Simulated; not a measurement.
Gas-phase reaction R1 → P1 + P2, each structure at its B3LYP-D3(BJ)/def2-SVP stationary point, reached from a drawn start (curvature not checked).
R1, F6Ir (SMILES [F][Ir]([F])([F])([F])([F])[F]) (charge 0, multiplicity 4):
```tsv
atom	x (Å)	y (Å)	z (Å)
Ir	0.0000	0.0000	0.0000
F	-0.1082	1.7374	-0.6392
F	1.7887	0.2632	0.4126
F	0.1083	-1.7374	0.6390
F	-0.4772	0.5924	1.6912
F	-1.7887	-0.2632	-0.4123
F	0.4771	-0.5923	-1.6912
```
P1, F5Ir (SMILES [F][Ir]([F])([F])([F])[F]) (charge 0, multiplicity 3, Z-matrix in Å and degrees):
```
Ir
F 1 1.8449
F 1 1.8509 2 98.22
F 1 1.8509 2 98.35 3 180.00
F 1 1.8954 2 91.50 3 -90.00
F 1 1.8955 2 91.63 5 -179.99
```
P2: F atom, charge 0, multiplicity 2.

P less R. No zero-point or thermal terms; open shells are unrestricted; no spin–orbit coupling. The spin states of the d-block species are the ones drawn and need not be the lowest.

Cores are frozen in the correlated methods.

The values were computed with an electronic-structure code. All values are computed, each at the level named. Elements past Kr take the def2 small-core potentials, without spin–orbit coupling.

Total energies in hartree:

| structure | PBE/def2-TZVPP | CCSD(T)/def2-TZVPP |
|---|---|---|
| R1 | -703.190376 | -702.166265 |
| P1 | -603.366134 | -602.424780 |
| P2 | -99.669123 | -99.625056 |

Work out the reaction energy at each level in kJ/mol (1 hartree = 2625.49964 kJ/mol), and say how far PBE/def2-TZVPP lies from CCSD(T)/def2-TZVPP.


- PBE/def2-TZVPP: (-603.366134) + (-99.669123) − (-703.190376) = 0.155119 hartree = 407.3 kJ/mol
- CCSD(T)/def2-TZVPP: (-602.424780) + (-99.625056) − (-702.166265) = 0.116429 hartree = 305.7 kJ/mol
PBE/def2-TZVPP less CCSD(T)/def2-TZVPP: 101.6 kJ/mol. CCSD(T)/def2-TZVPP is the level counted from, the highest shown, and no exact or measured value.
